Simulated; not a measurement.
Input (B3LYP-D3(BJ)/def2-TZVP):

Input:
```yaml
crystal:
  periodic: [false, false, false]
  atoms:
    - {symbol: B, position_ang: [-1.02807329, 0.00163058, -0.15991942]}
    - {symbol: N, position_ang: [0.63154300, -0.21619578, -0.13660288]}
    - {symbol: H, position_ang: [-1.18885141, 1.17339862, -0.40448613]}
    - {symbol: H, position_ang: [-1.41863488, -0.25497558, 0.98341920]}
    - {symbol: H, position_ang: [0.85546733, -1.15210917, 0.17350044]}
    - {symbol: H, position_ang: [1.00543133, 0.44011026, 0.59332191]}
    - {symbol: H, position_ang: [1.02165094, -0.04961276, -1.03278157]}
basis:
  gaussian:
    orbitals: def2-TZVP
hamiltonian:
  xc: b3lyp
  dispersion: d3bj
total_charge: -1
relax: {f_tol: 0.002, max_steps: 150}
```

Output:

```
Functional definition: B3LYP
integrals: 0.02 GiB planned
544 factors; their error is unknown
mean field: 0.21 GiB planned
mean field evaluation 1: about -2241.4518 eV, gradient 3.2e1 eV
mean field evaluation 2: about -2228.9522 eV, gradient 5.5e1 eV
mean field evaluation 4: about -2245.7458 eV, gradient 5.1e0 eV
mean field evaluation 8: about -2245.8402 eV, gradient 1.8e-1 eV
mean field evaluation 16: about -2245.8319 eV, gradient 2.0e-4 eV
mean field -2245.83193584 eV, -82.5328013625 hartree, gradient 6.6e-5 eV, S^2 0.000000; 0 other end points of the search recorded, 0 dependent functions left out
the calculation of the forces begins
reference -2245.83217210 eV, -82.5328100451 hartree; 9, 9 occupied and 83, 83 virtual orbitals, 544 factors
relax step   1: F+E_penalty+E_count = -2245.95854573 eV  Δ(F+E_penalty+E_count) = +0.000e0 eV  max|allowed force component| = 1.747e0 eV/Å  Δτ_max = 0.0000 Å  (28 SCF iters, accepted)
these checks for a lower state are left out or cut short: starts, cluster_reference, orbital_swaps, neighbouring_geometries, increment
integrals: 0.02 GiB planned
544 factors; their error is unknown
mean field: 0.20 GiB planned
mean field -2246.02245304 eV, -82.5398027405 hartree, gradient 2.7e-5 eV, S^2 0.000000; 0 other end points of the search recorded, 0 dependent functions left out
the calculation of the forces begins
reference -2246.02268860 eV, -82.5398113971 hartree; 9, 9 occupied and 83, 83 virtual orbitals, 544 factors
relax step   2: F+E_penalty+E_count = -2246.14840689 eV  Δ(F+E_penalty+E_count) = -1.899e-1 eV  max|allowed force component| = 6.266e-1 eV/Å  Δτ_max = 0.1732 Å  (31 SCF iters, accepted)
these checks for a lower state are left out or cut short: starts, cluster_reference, orbital_swaps, neighbouring_geometries, increment
integrals: 0.02 GiB planned
544 factors; their error is unknown
mean field: 0.20 GiB planned
mean field evaluation 32: about -2246.0605 eV, gradient 1.5e-5 eV
mean field -2246.06048514 eV, -82.5412003943 hartree, gradient 1.5e-5 eV, S^2 0.000000; 0 other end points of the search recorded, 0 dependent functions left out
the calculation of the forces begins
reference -2246.06072262 eV, -82.5412091216 hartree; 9, 9 occupied and 83, 83 virtual orbitals, 544 factors
relax step   3: F+E_penalty+E_count = -2246.18477750 eV  Δ(F+E_penalty+E_count) = -3.637e-2 eV  max|allowed force component| = 4.042e-1 eV/Å  Δτ_max = 0.1587 Å  (31 SCF iters, accepted)
these checks for a lower state are left out or cut short: starts, cluster_reference, orbital_swaps, neighbouring_geometries, increment
integrals: 0.02 GiB planned
544 factors; their error is unknown
mean field: 0.20 GiB planned
mean field -2246.06862183 eV, -82.5414994123 hartree, gradient 1.4e-5 eV, S^2 0.000000; 0 other end points of the search recorded, 0 dependent functions left out
the calculation of the forces begins
reference -2246.06885807 eV, -82.5415080941 hartree; 9, 9 occupied and 83, 83 virtual orbitals, 544 factors
relax step   4: F+E_penalty+E_count = -2246.19344274 eV  Δ(F+E_penalty+E_count) = -8.665e-3 eV  max|allowed force component| = 2.915e-1 eV/Å  Δτ_max = 0.0330 Å  (34 SCF iters, accepted)
these checks for a lower state are left out or cut short: starts, cluster_reference, orbital_swaps, neighbouring_geometries, increment
integrals: 0.02 GiB planned
544 factors; their error is unknown
mean field: 0.20 GiB planned
mean field -2246.07343794 eV, -82.5416764010 hartree, gradient 1.8e-5 eV, S^2 0.000000; 0 other end points of the search recorded, 0 dependent functions left out
the calculation of the forces begins
reference -2246.07367343 eV, -82.5416850551 hartree; 9, 9 occupied and 83, 83 virtual orbitals, 544 factors
relax step   5: F+E_penalty+E_count = -2246.19842260 eV  Δ(F+E_penalty+E_count) = -4.980e-3 eV  max|allowed force component| = 1.757e-1 eV/Å  Δτ_max = 0.0118 Å  (32 SCF iters, accepted)
these checks for a lower state are left out or cut short: starts, cluster_reference, orbital_swaps, neighbouring_geometries, increment
integrals: 0.02 GiB planned
544 factors; their error is unknown
mean field: 0.21 GiB planned
mean field -2246.07710453 eV, -82.5418111456 hartree, gradient 1.3e-5 eV, S^2 0.000000; 0 other end points of the search recorded, 0 dependent functions left out
the calculation of the forces begins
reference -2246.07733927 eV, -82.5418197724 hartree; 9, 9 occupied and 83, 83 virtual orbitals, 544 factors
relax step   6: F+E_penalty+E_count = -2246.20214065 eV  Δ(F+E_penalty+E_count) = -3.718e-3 eV  max|allowed force component| = 6.559e-2 eV/Å  Δτ_max = 0.0200 Å  (32 SCF iters, accepted)
these checks for a lower state are left out or cut short: starts, cluster_reference, orbital_swaps, neighbouring_geometries, increment
integrals: 0.02 GiB planned
544 factors; their error is unknown
mean field: 0.20 GiB planned
mean field -2246.02553837 eV, -82.5399161242 hartree, gradient 2.2e-5 eV, S^2 0.000000; 0 other end points of the search recorded, 0 dependent functions left out
the calculation of the forces begins
reference -2246.02577147 eV, -82.5399246907 hartree; 9, 9 occupied and 83, 83 virtual orbitals, 544 factors
relax step   7: F+E_penalty+E_count = -2246.15027918 eV  Δ(F+E_penalty+E_count) = +5.186e-2 eV  max|allowed force component| = 1.350e0 eV/Å  Δτ_max = 0.0567 Å  (33 SCF iters, rejected (line search))
these checks for a lower state are left out or cut short: starts, cluster_reference, orbital_swaps, neighbouring_geometries, increment
integrals: 0.02 GiB planned
544 factors; their error is unknown
mean field: 0.21 GiB planned
mean field evaluation 64: about -2246.0782 eV, gradient 1.1e-4 eV
mean field -2246.07819332 eV, -82.5418511582 hartree, gradient 1.2e-5 eV, S^2 0.000000; 0 other end points of the search recorded, 0 dependent functions left out
the calculation of the forces begins
reference -2246.07842785 eV, -82.5418597768 hartree; 9, 9 occupied and 83, 83 virtual orbitals, 544 factors
relax step   8: F+E_penalty+E_count = -2246.20309290 eV  Δ(F+E_penalty+E_count) = -9.522e-4 eV  max|allowed force component| = 7.174e-2 eV/Å  Δτ_max = 0.0118 Å  (33 SCF iters, accepted)
these checks for a lower state are left out or cut short: starts, cluster_reference, orbital_swaps, neighbouring_geometries, increment
integrals: 0.02 GiB planned
544 factors; their error is unknown
mean field: 0.20 GiB planned
mean field -2246.07851700 eV, -82.5418630530 hartree, gradient 1.2e-5 eV, S^2 0.000000; 0 other end points of the search recorded, 0 dependent functions left out
the calculation of the forces begins
reference -2246.07875124 eV, -82.5418716612 hartree; 9, 9 occupied and 83, 83 virtual orbitals, 544 factors
relax step   9: F+E_penalty+E_count = -2246.20337977 eV  Δ(F+E_penalty+E_count) = -2.869e-4 eV  max|allowed force component| = 1.219e-2 eV/Å  Δτ_max = 0.0099 Å  (34 SCF iters, accepted)
these checks for a lower state are left out or cut short: starts, cluster_reference, orbital_swaps, neighbouring_geometries, increment
integrals: 0.02 GiB planned
544 factors; their error is unknown
mean field: 0.21 GiB planned
mean field -2246.07853537 eV, -82.5418637282 hartree, gradient 1.1e-5 eV, S^2 0.000000; 0 other end points of the search recorded, 0 dependent functions left out
the calculation of the forces begins
reference -2246.07876976 eV, -82.5418723419 hartree; 9, 9 occupied and 83, 83 virtual orbitals, 544 factors
relax step  10: F+E_penalty+E_count = -2246.20339023 eV  Δ(F+E_penalty+E_count) = -1.046e-5 eV  max|allowed force component| = 8.334e-3 eV/Å  Δτ_max = 0.0023 Å  (34 SCF iters, accepted)
these checks for a lower state are left out or cut short: starts, cluster_reference, orbital_swaps, neighbouring_geometries, increment
integrals: 0.02 GiB planned
544 factors; their error is unknown
mean field: 0.20 GiB planned
mean field -2246.07855991 eV, -82.5418646301 hartree, gradient 1.1e-5 eV, S^2 0.000000; 0 other end points of the search recorded, 0 dependent functions left out
the calculation of the forces begins
reference -2246.07879424 eV, -82.5418732415 hartree; 9, 9 occupied and 83, 83 virtual orbitals, 544 factors
relax step  11: F+E_penalty+E_count = -2246.20340732 eV  Δ(F+E_penalty+E_count) = -1.710e-5 eV  max|allowed force component| = 3.633e-3 eV/Å  Δτ_max = 0.0014 Å  (35 SCF iters, accepted)
these checks for a lower state are left out or cut short: starts, cluster_reference, orbital_swaps, neighbouring_geometries, increment
integrals: 0.02 GiB planned
544 factors; their error is unknown
mean field: 0.20 GiB planned
mean field -2246.07855776 eV, -82.5418645511 hartree, gradient 1.1e-5 eV, S^2 0.000000; 0 other end points of the search recorded, 0 dependent functions left out
the calculation of the forces begins
reference -2246.07879208 eV, -82.5418731622 hartree; 9, 9 occupied and 83, 83 virtual orbitals, 544 factors
relax step  12: F+E_penalty+E_count = -2246.20340719 eV  Δ(F+E_penalty+E_count) = +1.305e-7 eV  max|allowed force component| = 2.529e-3 eV/Å  Δτ_max = 0.0004 Å  (35 SCF iters, rejected (line search))
these checks for a lower state are left out or cut short: starts, cluster_reference, orbital_swaps, neighbouring_geometries, increment
integrals: 0.02 GiB planned
544 factors; their error is unknown
mean field: 0.20 GiB planned
mean field evaluation 96: about -2246.0857 eV, gradient 2.9e-1 eV
mean field -2246.07856142 eV, -82.5418646856 hartree, gradient 1.1e-5 eV, S^2 0.000000; 0 other end points of the search recorded, 0 dependent functions left out
the calculation of the forces begins
reference -2246.07879576 eV, -82.5418732971 hartree; 9, 9 occupied and 83, 83 virtual orbitals, 544 factors
relax step  13: F+E_penalty+E_count = -2246.20340819 eV  Δ(F+E_penalty+E_count) = -8.725e-7 eV  max|allowed force component| = 1.614e-3 eV/Å  Δτ_max = 0.0002 Å  (35 SCF iters, accepted)
integrals: 0.02 GiB planned
544 factors; their error is unknown
mean field: 0.20 GiB planned
mean field -2246.07856142 eV, -82.5418646856 hartree, gradient 1.1e-5 eV, S^2 0.000000; 1 other end points of the search recorded, 0 dependent functions left out
the calculation of the forces begins
reference -2246.07879576 eV, -82.5418732971 hartree; 9, 9 occupied and 83, 83 virtual orbitals, 544 factors
Total energy: -2246.20364253 eV, -82.5464613314 hartree
Atom 0 at    -0.999235    -0.002212    -0.135899 Å, force    -0.000497     0.001039     0.000834 eV/Å
Atom 1 at     0.598912    -0.165751    -0.062295 Å, force    -0.000705     0.000955     0.000441 eV/Å
Atom 2 at    -1.291034     1.131100    -0.481760 Å, force     0.000375    -0.001614     0.000512 eV/Å
Atom 3 at    -1.500317    -0.272758     0.943394 Å, force     0.000651     0.000395    -0.001485 eV/Å
Atom 4 at     0.788064    -1.139880     0.138193 Å, force     0.000096    -0.000387    -0.000236 eV/Å
Atom 5 at     1.327106     0.411801     0.613523 Å, force     0.000170    -0.000063     0.000008 eV/Å
Atom 6 at     0.955037    -0.020055    -0.998704 Å, force    -0.000091    -0.000325    -0.000073 eV/Å
Dipole moment:     1.025341     0.045611     0.195519 e Å
```
